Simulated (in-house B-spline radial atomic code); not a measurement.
The outermost shell (largest non-relativistic mean radius) with and without relativity; Dirac values are averaged over j. Computed with a radial B-spline atomic code at the basis-set limit: non-relativistic Hartree-Fock and Dirac-Hartree-Fock, averages of the configuration (point nuclei without relativity, finite nuclei with it).

```json
{"ion": "Ni3+", "configuration": "[Ar] 3d7", "outermost shell": "3d", "radius non-relativistic (bohr)": "0.88164", "radius Dirac (bohr)": "0.88508", "radius change (%)": "0.39017", "level non-relativistic (eV)": "-58.580", "level Dirac (eV)": "-58.196", "spin-orbit splitting (eV)": "0.28375"}
{"ion": "Rb3+", "configuration": "[Ar] 3d10 4s2 4p4", "outermost shell": "4p", "radius non-relativistic (bohr)": "1.5908", "radius Dirac (bohr)": "1.5824", "radius change (%)": "-0.52878", "level non-relativistic (eV)": "-52.944", "level Dirac (eV)": "-53.098", "spin-orbit splitting (eV)": "1.099"}
{"ion": "Pm3+", "configuration": "[Xe] 4f4", "outermost shell": "5p", "radius non-relativistic (bohr)": "1.6573", "radius Dirac (bohr)": "1.6241", "radius change (%)": "-2.0064", "level non-relativistic (eV)": "-54.166", "level Dirac (eV)": "-55.166", "spin-orbit splitting (eV)": "3.8673"}
{"ion": "Md3+", "configuration": "[Rn] 5f12", "outermost shell": "6p", "radius non-relativistic (bohr)": "1.6434", "radius Dirac (bohr)": "1.5146", "radius change (%)": "-7.839", "level non-relativistic (eV)": "-55.944", "level Dirac (eV)": "-62.447", "spin-orbit splitting (eV)": "18.447"}
```

Time and hardware: 8 timed runs behind this needed 0.04 to 2 s of wall time each (median 0.66 s), on one thread (processor not recorded).
